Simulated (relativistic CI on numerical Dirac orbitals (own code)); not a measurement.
Radial Dirac CI calculation of Th⁴⁺.

Command:

```sh
python run_levels.py task.json out
```

Input:

```
atom Th  Z=90  charge=4  electrons=86
nucleus A=232  rms_radius_fm=5.7848
hamiltonian dirac-coulomb  breit=on  qed=on  c_scale=0.8
orbitals kli  potential=per-configuration
slater_scale 1.2
correlation none
mixing on
grid step=0.0125 r_max=51.9
scf mixing=0.4 start=green max_iterations=150 tolerance=2e-08 node_fill=0.2
configurations
  [Xe] 4f14 5d10 6s2 6p6
  [Xe] 4f14 5d10 6s2 6p5 6d
  [Xe] 4f14 5d10 5f2 6s2 6p4
  [Xe] 4f14 5d10 5f 6s2 6p5
  [Xe] 4f14 5d10 6s2 6p4 6d2
end
```

Output:

```
SCF 1: [Xe] 4f14 5d10 6s2 6p6
 iter      energy (Ha)   residual   last orbital (Ha)
    1    -28320.174331   4.32e+00     -3.72758
    2    -28412.787143   1.79e+00     -2.47422
    3    -28423.546060   4.37e-01     -2.06020
    4    -28424.347189   2.23e-01     -2.11999
    5    -28424.353501   2.96e-02     -2.07548
    6    -28424.336136   1.33e-02     -2.06499
    7    -28424.346518   3.74e-03     -2.06936
    8    -28424.344385   1.63e-04     -2.06867
    9    -28424.344314   6.20e-06     -2.06859
   10    -28424.344304   7.70e-06     -2.06859
   11    -28424.344308   3.29e-07     -2.06860
   12    -28424.344308   3.83e-08     -2.06860
   13    -28424.344308   3.73e-10     -2.06860
SCF 2: [Xe] 4f14 5d10 6s2 6p5 6d
 iter      energy (Ha)   residual   last orbital (Ha)
    1    -28319.849122   4.30e+00     -2.28406
    2    -28411.820470   1.79e+00     -1.48175
    3    -28422.538114   4.39e-01     -1.25351
    4    -28423.329027   2.22e-01     -1.28636
    5    -28423.334624   3.16e-02     -1.26265
    6    -28423.316901   1.29e-02     -1.25661
    7    -28423.326988   3.83e-03     -1.25904
    8    -28423.324796   1.12e-04     -1.25863
    9    -28423.324746   1.45e-05     -1.25859
   10    -28423.324748   7.30e-06     -1.25860
   11    -28423.324751   6.38e-08     -1.25860
   12    -28423.324751   3.91e-08     -1.25860
   13    -28423.324751   5.65e-10     -1.25860
SCF 3: [Xe] 4f14 5d10 5f2 6s2 6p4
 iter      energy (Ha)   residual   last orbital (Ha)
    1    -28312.773896   4.46e+00     -3.72758
    2    -28411.109176   1.77e+00     -2.42081
    3    -28421.444304   4.61e-01     -2.03671
    4    -28422.314946   2.38e-01     -2.08620
    5    -28422.341726   3.94e-02     -2.03711
    6    -28422.326940   4.26e-03     -2.02251
    7    -28422.330101   1.46e-03     -2.02327
    8    -28422.330927   5.68e-05     -2.02388
    9    -28422.330936   1.25e-05     -2.02384
   10    -28422.330929   2.14e-06     -2.02384
   11    -28422.330930   1.61e-07     -2.02384
   12    -28422.330930   6.19e-08     -2.02384
   13    -28422.330930   6.03e-10     -2.02384
SCF 4: [Xe] 4f14 5d10 5f 6s2 6p5
 iter      energy (Ha)   residual   last orbital (Ha)
    1    -28316.529229   4.39e+00     -3.72758
    2    -28411.939921   1.78e+00     -2.44742
    3    -28422.502439   4.51e-01     -2.05958
    4    -28423.352044   1.66e-01     -2.08519
    5    -28423.338142   1.54e-02     -2.04404
    6    -28423.340269   3.46e-03     -2.03920
    7    -28423.339643   1.97e-03     -2.03827
    8    -28423.340915   1.79e-04     -2.03900
    9    -28423.340818   8.69e-06     -2.03894
   10    -28423.340820   1.92e-06     -2.03895
   11    -28423.340820   7.92e-08     -2.03895
   12    -28423.340820   9.29e-09     -2.03895
SCF 5: [Xe] 4f14 5d10 6s2 6p4 6d2
 iter      energy (Ha)   residual   last orbital (Ha)
    1    -28319.471699   4.28e+00     -2.28406
    2    -28410.800480   1.78e+00     -1.49097
    3    -28421.484334   4.42e-01     -1.27383
    4    -28422.261594   2.25e-01     -1.31877
    5    -28422.269104   3.40e-02     -1.29405
    6    -28422.250694   1.28e-02     -1.28714
    7    -28422.260591   3.76e-03     -1.28984
    8    -28422.258318   1.32e-04     -1.28934
    9    -28422.258411   2.32e-05     -1.28933
   10    -28422.258416   8.43e-06     -1.28934
   11    -28422.258420   3.49e-07     -1.28934
   12    -28422.258420   4.53e-08     -1.28934
   13    -28422.258420   5.20e-10     -1.28934
orbital energies (Ha): 5s -13.5925  5p1/2 -11.1775  5p3/2 -7.7646  5d3/2 -4.6538  5d5/2 -4.2767  6s -3.3902  6p1/2 -2.6740  6p3/2 -2.0686
configuration averages (Ha): Dirac-Coulomb, Breit, QED
  6p6                         -28424.344308   60.930428   46.515313
  6p5 6d                      -28423.324751   60.926038   46.514892
  6p4 5f2                     -28422.330930   60.912891   46.512924
  6p5 5f                      -28423.340820   60.921517   46.514092
  6p4 6d2                     -28422.258420   60.921401   46.514427
levels: no., configuration, term, J, E (cm-1), weight
   1 6p6                    1S   0                0.0  0.97
   2 6p5 5f                 3D   1           167887.6  0.99
   3 6p5 6d                 3P*  0           169944.4  1.00
   4 6p5 5f                 3D   2           174038.9  0.77
   5 6p5 6d                 3P*  1           175594.1  0.82
   6 6p5 5f                 3G   4           176183.7  0.57
   7 6p5 5f                 3G   5           178122.3  0.99
   8 6p5 5f                 3F   3           181375.5  0.57
   9 6p5 5f                 1F   3           183704.6  0.58
  10 6p5 6d                 3F*  3           184240.9  0.59
  11 6p5 6d                 3F*  4           184822.8  1.00
  12 6p5 6d                 3D*  2           184900.9  0.50
  13 6p5 5f                 3F   4           190288.3  0.66
  14 6p5 6d                 1D*  2           190859.1  0.62
lowest total energy -28316.973100 Ha
end: converged
```

Against the reference input this run has: speed of light × 0.8, node fill of the KLI weights 0.2, Slater scale 1.2. The reference run ends at -26449.349310 Ha with Breit and QED terms. With a changed speed of light or nuclear radius the levels are not those of the real ion, and the QED model is not rescaled.

With so few configurations and no correlation, terms lie too far apart (by 10 to 50 % or more near neutrality), their order can be wrong, and levels of other configurations are missing. Levels that differ in their count of f electrons can be misplaced by tens of thousands of cm⁻¹.
